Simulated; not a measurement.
Kinetic energies: the exact non-interacting value of the Kohn-Sham orbitals and orbital-free approximations, as 100 (|E| - |E exact|)/|E exact|, negative where the magnitude is too small. Species: Lu2+ [Xe] 4f14 6s1; Zn+ [Ar] 3d10 4s1; Tl19+ [Kr] 4d10 4f14 5s2; Ca [Ar] 4s2; Tc [Kr] 4d5 5s2. Method: non-relativistic Kohn-Sham, exchange-only LDA, spin-polarised, spherical densities, point nucleus; computed with a radial shooting solver on a logarithmic mesh with Libxc functionals. Every spin shell is full or empty, so the densities are truly spherical. Functionals are evaluated on that one density, not self-consistently.

functional          Lu2+      Zn+    Tl19+       Ca       Tc
exact (hartree)  13840.3  1773.60  18818.6  674.160  4198.37
Thomas-Fermi       -4.86    -6.37    -4.66    -6.96    -5.54
von Weizsacker    -63.12   -50.70   -64.42   -43.43   -56.34
TF + vW           +32.02   +42.94   +30.93   +49.61   +38.13
TF + vW/9          -0.77    -0.89    -0.70    -0.67    -0.68
TF + vW/5          +2.51    +3.49    +2.46    +4.36    +3.20
LC94               -0.05    -0.13    0.00    +0.06    +0.07
APBEK              -0.02    -0.04    +0.02    +0.18    +0.13
revAPBEK           +0.13    +0.20    +0.16    +0.49    +0.33
Perdew 92          -0.76    -0.88    -0.69    -0.66    -0.68
Thakkar            -0.81    -0.57    -0.80    -0.23    -0.52
Pearson            -0.94    -1.31    -0.87    -1.42    -0.96
LKT               +16.59   +23.29   +16.02   +27.83   +20.32
PG1               +12.94   +18.44   +12.50   +22.34   +16.00
DePristo-Kress     -0.26    -0.21    -0.22    -0.01    -0.07
Ernzerhof          -0.54    -0.50    -0.48    -0.16    -0.38

Run times: 5 timed runs behind this took 0.14 to 0.34 s of wall time each (median 0.21 s), on one thread (processor not recorded).
